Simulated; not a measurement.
Relaxation of [H3O4Si]− (intended: bonds 3 H–O, 4 O–Si; every atom displaced at random, sigma 0.30 A). Method: PBE0/def2-TZVPD, restricted as run.

Input:
```yaml
crystal:
  periodic: [false, false, false]
  atoms:
    - { symbol: O, position_ang: [-1.9597, 0.6037, 0.8079] }
    - { symbol: Si, position_ang: [-0.305, -0.2132, 0.1664] }
    - { symbol: O, position_ang: [-0.2239, -1.4177, -0.8372] }
    - { symbol: O, position_ang: [1.3033, 1.1186, -1.299] }
    - { symbol: O, position_ang: [1.1001, -0.6505, 1.1567] }
    - { symbol: H, position_ang: [-1.1188, -0.2322, -1.5207] }
    - { symbol: H, position_ang: [0.881, 1.8686, 0.0314] }
    - { symbol: H, position_ang: [0.323, -1.0774, 1.4944] }
basis:
  gaussian: { orbitals: def2-TZVPD }
hamiltonian:
  xc: pbe0
total_charge: -1
magnetization:
  spin_polarized: false
relax:
  f_tol: 0.004
  max_steps: 150
  escape_saddle: false
```

Output:

```
[...]
these checks for a lower state are left out or cut short: starts, cluster_reference, orbital_swaps, neighbouring_geometries, increment
integrals: 0.16 GiB planned
1185 factors; their error is unknown
mean field: 1.42 GiB planned
mean field evaluation 64: about -16113.2250 eV, gradient 4.2e0 eV
mean field -16113.28523126 eV, -592.1523102717 hartree, gradient 1.7e-5 eV, S^2 0.000000; 0 other end points of the search recorded, 0 dependent functions left out
the calculation of the forces begins
reference -16113.28527420 eV, -592.1523118498 hartree; 25, 25 occupied and 205, 205 virtual orbitals, 1185 factors
relax step   7: F+E_penalty+E_count = -16113.28523126 eV  Δ(F+E_penalty+E_count) = -2.499e-2 eV  max|allowed force component| = 3.413e-1 eV/Å  Δτ_max = 0.0386 Å  (31 SCF iters, accepted)
these checks for a lower state are left out or cut short: starts, cluster_reference, orbital_swaps, neighbouring_geometries, increment
integrals: 0.16 GiB planned
1185 factors; their error is unknown
mean field: 1.42 GiB planned
mean field -16113.30136486 eV, -592.1529031705 hartree, gradient 1.8e-5 eV, S^2 0.000000; 0 other end points of the search recorded, 0 dependent functions left out
the calculation of the forces begins
reference -16113.30140800 eV, -592.1529047559 hartree; 25, 25 occupied and 205, 205 virtual orbitals, 1185 factors
relax step   8: F+E_penalty+E_count = -16113.30136486 eV  Δ(F+E_penalty+E_count) = -1.613e-2 eV  max|allowed force component| = 2.223e-1 eV/Å  Δτ_max = 0.2000 Å  (35 SCF iters, accepted)
these checks for a lower state are left out or cut short: starts, cluster_reference, orbital_swaps, neighbouring_geometries, increment
integrals: 0.16 GiB planned
1185 factors; their error is unknown
mean field: 1.42 GiB planned
mean field -16113.30482536 eV, -592.1530303419 hartree, gradient 1.7e-5 eV, S^2 0.000000; 0 other end points of the search recorded, 0 dependent functions left out
the calculation of the forces begins
reference -16113.30486854 eV, -592.1530319284 hartree; 25, 25 occupied and 205, 205 virtual orbitals, 1185 factors
relax step   9: F+E_penalty+E_count = -16113.30482536 eV  Δ(F+E_penalty+E_count) = -3.461e-3 eV  max|allowed force component| = 9.303e-2 eV/Å  Δτ_max = 0.0129 Å  (32 SCF iters, accepted)
these checks for a lower state are left out or cut short: starts, cluster_reference, orbital_swaps, neighbouring_geometries, increment
integrals: 0.16 GiB planned
1185 factors; their error is unknown
mean field: 1.42 GiB planned
mean field -16113.30993352 eV, -592.1532180630 hartree, gradient 1.3e-5 eV, S^2 0.000000; 0 other end points of the search recorded, 0 dependent functions left out
the calculation of the forces begins
reference -16113.30997659 eV, -592.1532196458 hartree; 25, 25 occupied and 205, 205 virtual orbitals, 1185 factors
relax step  10: F+E_penalty+E_count = -16113.30993352 eV  Δ(F+E_penalty+E_count) = -5.108e-3 eV  max|allowed force component| = 5.073e-2 eV/Å  Δτ_max = 0.1051 Å  (31 SCF iters, accepted)
these checks for a lower state are left out or cut short: starts, cluster_reference, orbital_swaps, neighbouring_geometries, increment
integrals: 0.16 GiB planned
1185 factors; their error is unknown
mean field: 1.42 GiB planned
mean field evaluation 96: about -16113.3107 eV, gradient 1.3e-4 eV
mean field -16113.31069843 eV, -592.1532461731 hartree, gradient 2.1e-5 eV, S^2 0.000000; 0 other end points of the search recorded, 0 dependent functions left out
the calculation of the forces begins
reference -16113.31074148 eV, -592.1532477551 hartree; 25, 25 occupied and 205, 205 virtual orbitals, 1185 factors
relax step  11: F+E_penalty+E_count = -16113.31069843 eV  Δ(F+E_penalty+E_count) = -7.649e-4 eV  max|allowed force component| = 2.094e-2 eV/Å  Δτ_max = 0.0454 Å  (30 SCF iters, accepted)
these checks for a lower state are left out or cut short: starts, cluster_reference, orbital_swaps, neighbouring_geometries, increment
integrals: 0.16 GiB planned
1185 factors; their error is unknown
mean field: 1.42 GiB planned
mean field -16113.30842134 eV, -592.1531624915 hartree, gradient 1.8e-5 eV, S^2 0.000000; 0 other end points of the search recorded, 0 dependent functions left out
the calculation of the forces begins
reference -16113.30846444 eV, -592.1531640753 hartree; 25, 25 occupied and 205, 205 virtual orbitals, 1185 factors
relax step  12: F+E_penalty+E_count = -16113.30842134 eV  Δ(F+E_penalty+E_count) = +2.277e-3 eV  max|allowed force component| = 1.557e-1 eV/Å  Δτ_max = 0.0152 Å  (33 SCF iters, rejected (line search))
these checks for a lower state are left out or cut short: starts, cluster_reference, orbital_swaps, neighbouring_geometries, increment
integrals: 0.16 GiB planned
1185 factors; their error is unknown
mean field: 1.42 GiB planned
mean field -16113.31077512 eV, -592.1532489913 hartree, gradient 1.9e-5 eV, S^2 0.000000; 0 other end points of the search recorded, 0 dependent functions left out
the calculation of the forces begins
reference -16113.31081817 eV, -592.1532505734 hartree; 25, 25 occupied and 205, 205 virtual orbitals, 1185 factors
relax step  13: F+E_penalty+E_count = -16113.31077512 eV  Δ(F+E_penalty+E_count) = -7.669e-5 eV  max|allowed force component| = 6.481e-3 eV/Å  Δτ_max = 0.0076 Å  (32 SCF iters, accepted)
these checks for a lower state are left out or cut short: starts, cluster_reference, orbital_swaps, neighbouring_geometries, increment
integrals: 0.16 GiB planned
1185 factors; their error is unknown
mean field: 1.42 GiB planned
mean field -16113.31078676 eV, -592.1532494190 hartree, gradient 1.9e-5 eV, S^2 0.000000; 0 other end points of the search recorded, 0 dependent functions left out
the calculation of the forces begins
reference -16113.31082981 eV, -592.1532510011 hartree; 25, 25 occupied and 205, 205 virtual orbitals, 1185 factors
relax step  14: F+E_penalty+E_count = -16113.31078676 eV  Δ(F+E_penalty+E_count) = -1.164e-5 eV  max|allowed force component| = 4.467e-3 eV/Å  Δτ_max = 0.0078 Å  (32 SCF iters, accepted)
these checks for a lower state are left out or cut short: starts, cluster_reference, orbital_swaps, neighbouring_geometries, increment
integrals: 0.16 GiB planned
1185 factors; their error is unknown
mean field: 1.42 GiB planned
mean field -16113.31078764 eV, -592.1532494516 hartree, gradient 1.9e-5 eV, S^2 0.000000; 0 other end points of the search recorded, 0 dependent functions left out
the calculation of the forces begins
reference -16113.31083069 eV, -592.1532510337 hartree; 25, 25 occupied and 205, 205 virtual orbitals, 1185 factors
relax step  15: F+E_penalty+E_count = -16113.31078764 eV  Δ(F+E_penalty+E_count) = -8.846e-7 eV  max|allowed force component| = 5.966e-3 eV/Å  Δτ_max = 0.0011 Å  (33 SCF iters, accepted)
these checks for a lower state are left out or cut short: starts, cluster_reference, orbital_swaps, neighbouring_geometries, increment
integrals: 0.16 GiB planned
1185 factors; their error is unknown
mean field: 1.42 GiB planned
mean field evaluation 128: about -16113.2828 eV, gradient 3.2e-1 eV
mean field -16113.31078855 eV, -592.1532494849 hartree, gradient 1.9e-5 eV, S^2 0.000000; 0 other end points of the search recorded, 0 dependent functions left out
the calculation of the forces begins
reference -16113.31083160 eV, -592.1532510670 hartree; 25, 25 occupied and 205, 205 virtual orbitals, 1185 factors
relax step  16: F+E_penalty+E_count = -16113.31078855 eV  Δ(F+E_penalty+E_count) = -9.072e-7 eV  max|allowed force component| = 1.241e-4 eV/Å  Δτ_max = 0.0009 Å  (34 SCF iters, accepted)
integrals: 0.16 GiB planned
1185 factors; their error is unknown
mean field: 1.42 GiB planned
mean field -16113.31078855 eV, -592.1532494849 hartree, gradient 1.9e-5 eV, S^2 0.000000; 1 other end points of the search recorded, 0 dependent functions left out
the calculation of the forces begins
reference -16113.31083160 eV, -592.1532510670 hartree; 25, 25 occupied and 205, 205 virtual orbitals, 1185 factors
Total energy: -16113.31083160 eV, -592.1532510670 hartree
Atom 0 at    -1.342284     0.673200     0.677741 Å, force    -0.000018     0.000016     0.000105 eV/Å
Atom 1 at    -0.073024     0.036732     0.036802 Å, force     0.000010    -0.000109     0.000021 eV/Å
Atom 2 at    -0.369627    -1.028631    -1.233876 Å, force     0.000124    -0.000038    -0.000009 eV/Å
Atom 3 at     1.020937     1.132445    -0.626682 Å, force    -0.000009     0.000023    -0.000057 eV/Å
Atom 4 at     0.880903    -0.871859     1.086610 Å, force    -0.000061     0.000036    -0.000029 eV/Å
Atom 5 at    -1.265723    -0.863387    -1.532072 Å, force    -0.000062     0.000069    -0.000077 eV/Å
Atom 6 at     0.809336     1.993032    -0.260850 Å, force     0.000009    -0.000007    -0.000021 eV/Å
Atom 7 at     0.339481    -1.071632     1.852228 Å, force     0.000007     0.000010     0.000068 eV/Å
Dipole moment:     0.146717    -0.073789    -0.073940 e Å
```

Vibrations at the relaxed geometry, end of the output:

```
Total energy: -16113.31083243 eV, -592.1532510975 hartree
Atom 0 at    -1.342284     0.673200     0.677741 Å, force    -0.000067     0.000029     0.000072 eV/Å
Atom 1 at    -0.073024     0.036732     0.036802 Å, force    -0.000035    -0.000040     0.000142 eV/Å
Atom 2 at    -0.369627    -1.028631    -1.233876 Å, force     0.000171    -0.000025     0.000002 eV/Å
Atom 3 at     1.020937     1.132445    -0.626682 Å, force    -0.000051    -0.000051    -0.000039 eV/Å
Atom 4 at     0.880903    -0.871859     1.086610 Å, force     0.000038    -0.000032    -0.000058 eV/Å
Atom 5 at    -1.265723    -0.863387    -1.532072 Å, force    -0.000073     0.000057    -0.000085 eV/Å
Atom 6 at     0.809336     1.993032    -0.260850 Å, force     0.000045     0.000060    -0.000072 eV/Å
Atom 7 at     0.339481    -1.071632     1.852228 Å, force    -0.000028     0.000003     0.000038 eV/Å
Dipole moment:     0.146720    -0.073790    -0.073940 e Å
Vibrations: 130.52 130.93 148.65 310.04 310.12 354.08 392.41 392.45 723.14 813.21 813.28 902.42 902.61 929.93 1138.84 3915.40 3915.41 3915.86 cm⁻¹, zero-point energy 1.248477 eV
```

Outcome: the intended bonds are there; minimum. Bonds are judged by distance (1.2 times the sum of covalent radii, 1.32 for bridging hydrogen, 1.5 where pieces are held stiffly; atoms across a flat four-ring of two O, N, S or halogen bridges, and doubly bridged s-block atoms, are not joined).
